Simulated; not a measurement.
Start from `C[CH](Cl)[ZnH]` and change one atom or group to get `CC(Cl)I`.

PBE0-D4/def2-TZVP geometries, multiplicity 1.

Elements past krypton have def2 core potentials. Scalar relativity is left out up to krypton.

```tsv
property	`C[CH](Cl)[ZnH]`
HOMO–LUMO gap (PBE0/def2-TZVPP) / eV	6.48
LUMO energy (PBE0/def2-TZVPP) / eV	-0.60
LUMO energy (PBE/def2-TZVPP) / eV	-1.33
HOMO energy (PBE0/def2-TZVPP) / eV	-7.08
HOMO–LUMO gap (B3LYP/def2-TZVPP) / eV	6.01
LUMO energy (ωB97M-V/def2-TZVPP) / eV	0.73
```

Question: What does the change do to each property? (Best estimate.)

Answer: Computed: 
| property | `CC(Cl)I` | shift |
| --- | --- | --- |
| HOMO–LUMO gap (PBE0/def2-TZVPP) / eV | 6.16 | -0.32 |
| LUMO energy (PBE0/def2-TZVPP) / eV | -1.34 | -0.74 |
| LUMO energy (PBE/def2-TZVPP) / eV | -2.24 | -0.91 |
| HOMO energy (PBE0/def2-TZVPP) / eV | -7.50 | -0.42 |
| HOMO–LUMO gap (B3LYP/def2-TZVPP) / eV | 5.67 | -0.34 |
| LUMO energy (ωB97M-V/def2-TZVPP) / eV | 0.65 | -0.08 |

With PBE0 the HOMO falls by 0.42 eV and the LUMO falls by 0.74 eV, so the gap narrows by about 0.32 eV. PBE moves the HOMO by -0.41 eV and ωB97M-V by -0.41 eV.

B3LYP here is the variant with VWN-RPA as its local correlation; programs differ in this.

Spin–orbit coupling is left out; it splits and shifts lone-pair levels of the heavy atoms by tenths of an eV.

Positive LUMOs are unbound, so they and the gaps depend on the basis.

Wall-clock times of runs on species here (8 to 9 atoms): PBE0-D4/def2-TZVPP single point (2 runs), 2.4 to 3.2 s each; B97M-V/def2-TZVPP single point, 7.5 s; wB97M-V/def2-TZVPP single point (2 runs), 9.5 to 12 s each; PBE0-D4/def2-TZVP relaxation (2 runs), 19 to 26 s each; PBE0-D4/def2-TZVP vibrational analysis, 94 s. They ran on 4 threads of Arm Neoverse V1 (where recorded). Some hosts were shared, so the times are rough. The program was a development build.
